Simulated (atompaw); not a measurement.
Plane-wave convergence, PAW (atompaw) potential for Ar

atompaw 4.2.0.5 input, output lines left out:

```
Ar 18
GGA-PBESOL scalarrelativistic loggrid 1500 logderivrange -4 5 226
3 3 0 0 0 0
0 0 0
c
c
v
c
v
1
1.25 1.10 0.85 0.95
y
2.25
n
y
-0.35
n
custom rrkj gramschmidtortho sinc
2 1 ultrasoft
1.25
1.25
1.25
1.25
```

The pseudo-atom Hamiltonian at the reference potential is diagonalised in spherical Bessel functions j_l(qr) that vanish at 20 bohr, with q² up to the cutoff. All-electron valence levels (Ry): 3s -1.7787, 3p -0.7521.

Question: How do the lowest levels (Ry) of each channel move with the cutoff, and are there ghosts?

Answer:

```tsv
cutoff (Ry)	s #1	p #1	d #1	d #2	f #1	f #2	Σ f·Δε (mRy)
8	-1.7654	-0.5868	0.0775	0.1779	0.1200	0.2598	1019.3
10	-1.7656	-0.6514	0.0775	0.1777	0.1200	0.2598	631.5
15	-1.7698	-0.7289	0.0774	0.1772	0.1200	0.2598	157.7
18	-1.7746	-0.7399	0.0774	0.1769	0.1200	0.2598	82.5
25	-1.7779	-0.7494	0.0774	0.1765	0.1200	0.2598	18.9
30	-1.7784	-0.7508	0.0774	0.1763	0.1200	0.2598	9.3
35	-1.7784	-0.7515	0.0774	0.1761	0.1200	0.2598	5.4
45	-1.7786	-0.7520	0.0773	0.1759	0.1200	0.2598	2.2
50	-1.7787	-0.7520	0.0773	0.1758	0.1200	0.2598	1.3
60	-1.7788	-0.7521	0.0773	0.1757	0.1200	0.2598	0.6
70	-1.7788	-0.7522	0.0773	0.1756	0.1200	0.2598	0.5
400	-1.7789	-0.7522	0.0773	0.1755	0.1200	0.2598	0.0
```

Result: no extra level below or beside the all-electron valence levels (s, p, d, f tested); 10 mRy is reached at 30 Ry and 1 mRy at 55 Ry.

Cost: the atompaw run behind this needed 1.3 s of wall time on one thread (processor not recorded).
